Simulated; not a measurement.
Reactions of `O=CCC=O`.

Program: an electronic-structure code. Geometries: PBE0-D4/def2-TZVP. ΔE: electronic, gas phase. CCSD(T)/CBS is the MP2 limit (def2-TZVPP, def2-QZVPP) plus CCSD(T) − MP2 in def2-TZVPP, frozen cores. This one scheme is used for every species, atoms too. No spin–orbit coupling; open shells (•) take unrestricted orbitals. Spin–orbit coupling would lower the free atoms: a little for C, O. One conformer a species, not always the lowest.

(1) Order these by ΔE at CCSD(T)/CBS, lowest first. (An estimate is asked.)
A. `O=CCC=O` → `O=CC1CO1`
B. `O=CCC=O` + HCl → `O=CCCl` + `C=O`
C. `O=CCC=O` → 3 C• + 4 H• + 2 O•
D. `O=CCC=O` + `CB(C)O` → `CB(C)OC=O` + acetaldehyde
E. `O=CCC=O` + `O[SiH2]S` → `O=CS[SiH2]O` + acetaldehyde
F. `O=CCC=O` + `OCO` → `O=CCOCO` + `C=O`
G. `O=CCC=O` + `OC(F)[SiH3]` → `O=COC(F)[SiH3]` + acetaldehyde

Largest T1 diagnostic: 0.016, for `O=CCC=O`.

## Answers

(1) G (-0.50 eV), E (-0.33 eV), D (-0.24 eV), B (+0.57 eV), F (+0.69 eV), A (+0.89 eV), C (+40.37 eV).

Wall times of runs on species here: PBE0-D4/def2-TZVP vibrational analysis (10 runs), 1.5 s to 5.7 min each. They ran on 2 to 4 threads of various AMD EPYC and Arm Neoverse processors (where recorded). Some shared hosts; development build.
